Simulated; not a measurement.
Mn(tmeda)(tfac)2 (C16H24F6MnN2O4). Total charge 0; doublet. Geometry PBE-D4/def2-SVP; atoms count from 1.

```xyz
53

Mn    0.0004    0.0035   -0.0458
N    -0.5891    0.4623   -2.0590
C    -1.7551    1.3697   -2.0895
C     0.5118    1.0803   -2.8250
C    -0.9329   -0.8684   -2.6174
C    -1.6703   -1.7192   -1.5930
N    -0.8367   -1.9396   -0.3867
C     0.2074   -2.9539   -0.6289
C    -1.6732   -2.3839    0.7513
H    -2.0512    1.5860   -3.1415
H    -1.4907    2.3192   -1.5878
H    -2.6096    0.9344   -1.5447
H     0.2111    1.2518   -3.8840
H     1.3987    0.4258   -2.7751
H     0.7727    2.0449   -2.3522
H     0.0146   -1.3602   -2.9130
H    -1.5469   -0.7646   -3.5433
H    -1.9757   -2.6909   -2.0494
H    -2.5950   -1.2064   -1.2639
H    -0.2533   -3.9484   -0.8295
H     0.8537   -3.0323    0.2653
H     0.8452   -2.6623   -1.4811
H    -2.1703   -3.3521    0.5150
H    -1.0297   -2.5034    1.6416
H    -2.4263   -1.6095    0.9766
O     0.7338    1.7363    0.2028
C     0.1954    2.6886    0.8971
C     1.0754    3.8937    1.1186
C    -1.1240    2.6544    1.4051
C    -1.9936    1.5740    1.2015
C    -3.4534    1.6592    1.6143
F    -4.2589    1.7292    0.5118
F    -3.7252    2.7391    2.3775
F    -3.8395    0.5568    2.3011
O    -1.7160    0.4681    0.5922
H     1.4690    4.2652    0.1493
H     1.9581    3.6036    1.7278
H     0.5433    4.7153    1.6332
H    -1.5013    3.5264    1.9531
O     1.6939   -0.4965   -0.7556
C     2.7531   -0.7983   -0.0719
C     4.0098   -1.0054   -0.8801
C     2.7560   -0.9694    1.3297
C     1.6025   -0.8376    2.1185
C     1.6317   -1.2160    3.5932
F     1.1466   -0.2260    4.3733
F     2.8778   -1.5134    4.0323
F     0.8540   -2.3148    3.8139
O     0.4233   -0.4879    1.7243
H     4.2475   -0.0851   -1.4546
H     3.8621   -1.8164   -1.6252
H     4.8787   -1.2625   -0.2464
H     3.6898   -1.2633    1.8243
```

Single mean-field runs in def2-TZVP are fitted with def2-universal-jkfit. The charge 0 doublet is spin-contaminated (final ⟨S²⟩ up to 0.96, 0.75 for a pure state). At PBE0-D4/def2-TZVP a sextet of charge 0 lies 1.69 eV below the doublet, each at its own geometry.

Estimate the Mulliken populations of the heavy atoms from the PBE0/def2-TZVP orbitals of the program.


```
atom  charge (e)  spin (α − β)  d electrons
 Mn1        0.28          1.38         5.55
  N2        0.03         -0.03            –
  C3       -0.35          0.01            –
  C4       -0.30          0.00            –
  C5       -0.19          0.00            –
  C6       -0.19          0.00            –
  N7        0.00         -0.03            –
  C8       -0.34          0.00            –
  C9       -0.30          0.00            –
 O26       -0.37          0.00            –
 C27        0.42         -0.10            –
 C28       -0.41          0.01            –
 C29       -0.46          0.06            –
 C30        0.31         -0.10            –
 C31        0.43          0.00            –
 F32       -0.17          0.00            –
 F33       -0.16          0.00            –
 F34       -0.16          0.00            –
 O35       -0.43         -0.01            –
 O40       -0.43         -0.01            –
 C41        0.43         -0.10            –
 C42       -0.42          0.01            –
 C43       -0.46          0.06            –
 C44        0.28         -0.11            –
 C45        0.44          0.00            –
 F46       -0.15          0.00            –
 F47       -0.17          0.00            –
 F48       -0.17          0.00            –
 O49       -0.36          0.00            –
```
Mulliken values depend strongly on the basis.

Where does the spin sit?

Summed by element: Mn 1.38, N -0.06, C -0.27, H -0.04, O -0.01, F -0.01, of 1 unpaired in all. Largest on single atoms: Mn1 1.38, C44 -0.11, C27 -0.10.

And the Mayer bond orders between heavy atoms (over 0.3)?

Mn1–N2 0.46 (2.15 Å); Mn1–N7 0.46 (2.14 Å); Mn1–O26 0.64 (1.90 Å); Mn1–O35 0.57 (1.89 Å); Mn1–O40 0.58 (1.90 Å); Mn1–O49 0.63 (1.89 Å); N2–C3 0.95 (1.48 Å); N2–C4 0.95 (1.48 Å); N2–C5 0.91 (1.48 Å); C5–C6 1.04 (1.52 Å); C6–N7 0.91 (1.48 Å); N7–C8 0.95 (1.48 Å); N7–C9 0.95 (1.48 Å); O26–C27 1.36 (1.30 Å); C27–C28 0.97 (1.51 Å); C27–C29 1.30 (1.41 Å); C29–C30 1.41 (1.40 Å); C30–C31 1.02 (1.52 Å); C30–O35 1.36 (1.29 Å); C31–F32 1.12 (1.37 Å); C31–F33 1.15 (1.35 Å); C31–F34 1.15 (1.36 Å); O40–C41 1.36 (1.30 Å); C41–C42 0.95 (1.51 Å); C41–C43 1.33 (1.41 Å); C43–C44 1.38 (1.40 Å); C44–C45 1.03 (1.52 Å); C44–O49 1.37 (1.29 Å); C45–F46 1.16 (1.35 Å); C45–F47 1.14 (1.35 Å); C45–F48 1.13 (1.36 Å).
